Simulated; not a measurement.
C₂H₇FSi₂ (`F[SiH2]/C=C/[SiH3]`). Charge 0, multiplicity 1.

```xyz
12

F     1.485    1.773    1.698
Si    0.237    2.145    0.765
C    -0.315    0.604   -0.101
C     0.277   -0.582    0.075
Si   -0.263   -2.145   -0.786
H    -0.834    2.697    1.632
H     0.679    3.183   -0.199
H    -1.162    0.672   -0.785
H     1.123   -0.637    0.762
H     0.849   -2.699   -1.605
H    -1.421   -1.831   -1.664
H    -0.656   -3.179    0.208
```

(1) What are the harmonic wavenumbers in cm⁻¹ at PBE0-D4/def2-TZVP (finite differences of forces, unscaled)? (Estimate.)

(2) Is this a minimum?

(3) Give the ideal-gas thermochemistry at 298.15 K and 1 bar (rigid rotor, harmonic oscillator; point group Cs, symmetry number 1).

(4) Rotational constants (cm⁻¹)?

Results:

(1) Computed: 84, 108, 125, 156, 218, 379, 520, 587, 660, 715, 733, 774, 820, 860, 911, 935, 944, 952, 967, 1051, 1193, 1318, 1635, 2219, 2220, 2230, 2231, 2231, 3111, 3127.

(2) Yes, all 30 modes are real.

(3) Zero-point energy 203.4 kJ/mol; H(298) − E = 226.2 kJ/mol; entropy 362.9 J/(mol·K), of which translation 167.0, rotation 116.1, vibration 79.7; G(298) − E = 118.0 kJ/mol. Modes under 100 cm⁻¹ are hindered rotations or soft bends, so the harmonic entropy is rough.

(4) 0.3212, 0.03764, 0.0345.

Wall-clock times of runs on this molecule (12 atoms): PBE0-D4/def2-TZVP relaxation, 11 s; PBE0-D4/def2-TZVP vibrational analysis, 74 s. They ran on 4 threads of AMD EPYC 9R45. The hosts were shared, and the program was a development build.
